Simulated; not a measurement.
No22+, 80 electrons, occupied as [Hg]. All-electron calculation, scalar-relativistic Kohn-Sham, PBE, spin-polarised, spherical densities, finite nucleus; Fermi nuclear charge, rms radius 5.9 fm (estimated from 0.836 A^(1/3) + 0.57 fm). Program: a radial shooting solver on a logarithmic mesh with Libxc functionals.

Local quantities along the radius. ELF = 1/(1 + alpha^2) is the electron localisation function; alpha = (tau - tau_W)/tau_unif compares the Pauli kinetic energy density with that of the uniform gas (summed over spins). tau is taken from the large components.

```
   r/bohr * ELF (the largest magnitude, 1, reaches the edge; | marks zero)
0.0004929 |                                                      *
0.0005648 |                                                      *
0.0006522 |                                                      *
0.0007472 |                                                      *
0.0008561 |                                                      *
0.0009808 |                                                      *
 0.001133 |                                                      *
 0.001298 |                                                      *
 0.001487 |                                                      *
 0.001703 |                                                      *
 0.001967 |                                                      *
 0.002254 |                                                      *
 0.002582 |                                                      *
 0.002958 |                                                      *
 0.003417 |                                                      *
 0.003914 |                                                      *
 0.004485 |                                                     *
 0.005138 |                                                     *
 0.005934 |                                                    *
 0.006798 |                                                   *
 0.007788 |                                                *
 0.008923 |                                           *
  0.01031 |                                    *
  0.01181 |                            *
  0.01353 |                     *
   0.0155 |                  *
   0.0179 |                  *
   0.0205 |                      *
  0.02349 |                             *
  0.02691 |                                   *
  0.03108 |                                       *
  0.03561 |                                        *
   0.0408 |                                      *
  0.04674 |                                *
  0.05398 |                        *
  0.06185 |                   *
  0.07085 |                    *
  0.08118 |                          *
  0.09375 |                                  *
   0.1074 |                                      *
   0.1231 |                                   *
    0.141 |                          *
   0.1628 |                 *
   0.1865 |                  *
   0.2137 |                            *
   0.2448 |                                    *
   0.2828 |                                      *
    0.324 |                                 *
   0.3712 |                       *
   0.4252 |                *
   0.4911 |                     *
   0.5626 |                                *
   0.6446 |                                     *
   0.7385 |                                   *
   0.8529 |                            *
   0.9771 |                      *
    1.119 |                  *
    1.283 |              *
    1.481 |           *
    1.697 |      *
    1.944 |  *
    2.228 |*
    2.572 *
```

On this mesh the ELF has minima near r = 0.015, 0.062, 0.16, 0.43 bohr, which separate the shells, and maxima near 0.036 (0.75), 0.11 (0.70), 0.28 (0.71), 0.64 (0.68).

Self-consistent cycle (total energy in hartree, residual of the potential): 1: -36136.46385, 1e+02; 2: -36297.68170, 5e+01; 3: -36376.78412, 3e+00; 4: -36377.23384, 2e+00; 5: -36376.96094, 6e-02; 6: -36376.96043, 9e-03; 7: -36376.96085, 3e-03; 8: -36376.96091, 5e-04; 9: -36376.96092, 2e-04; 10: -36376.96092, 8e-05; 11: -36376.96092, 3e-05; 12: -36376.96092, 3e-07; 13: -36376.96092, 3e-08; 14: -36376.96092, 1e-09.

Timing: the calculation behind this took 14 s of wall time on one thread (processor not recorded).
